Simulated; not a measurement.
Isolated molecules relaxed with PBE0-D4/def2-TZVP; ΔE leaves out vibrations. CCSD(T)/CBS is the MP2 limit (def2-TZVPP, def2-QZVPP) plus CCSD(T) − MP2 in def2-TZVPP, frozen cores. This one scheme is used for every species. DFT in def2-TZVPP. B3LYP here is the variant with VWN-RPA as its local correlation; programs differ in this. Each species was taken in one conformer, which may not be the lowest.

Reaction (redistribution): `[CH3][AlH][C]1(O)BC1` + `F[SiH2]Cl` → `[CH3][AlH][Cl]` + `OC1([SiH2]F)BC1`

```json
{"level": "B3LYP-D4", "ΔE (eV)": "-0.72"}
{"level": "PBE", "ΔE (eV)": "-0.56"}
{"level": "B3LYP", "ΔE (eV)": "-0.74"}
{"level": "HF/def2-TZVPP", "ΔE (eV)": "-0.99"}
{"level": "HF/def2-QZVPP", "ΔE (eV)": "-0.98"}
{"level": "SCS-MP2/def2-QZVPP", "ΔE (eV)": "-0.72"}
{"level": "MP2/CBS(def2)", "ΔE (eV)": "-0.66"}
{"level": "CCSD/CBS(def2)", "ΔE (eV)": "-0.74"}
```

Q: What does CCSD(T)/CBS give? (Estimate.)

A: the program gave: -0.67 eV. The listed levels differ from it by -0.05, 0.11, -0.07, -0.32, -0.31, -0.05, 0.01, -0.07 eV.

Largest T1 diagnostic among the species: 0.014.

In def2-TZVPP, CCSD(T) changes the Hartree–Fock value by +0.32 eV (the triples alone add +0.07 eV) and MP2 changes it by +0.33 eV. From PBE to PBE0 (25 % exact exchange), in def2-TZVPP and without D4, ΔE moves by −0.07 eV.

CCSD(T)/CBS has its own doubt, a few kJ/mol and more with outer-core shells, so smaller differences from it don't rank the levels.

Wall times of runs on species here (5 to 14 atoms): PBE0-D4/def2-TZVPP single point (4 runs), 2.3 to 4 s each; CCSD(T)/def2-TZVPP single point (4 runs), 6.5 s to 9.4 min each. They ran on 2 to 4 threads of various AMD EPYC, Arm Neoverse and Intel Xeon processors (where recorded). Some hosts were shared, so the times are rough. The program was a development build.
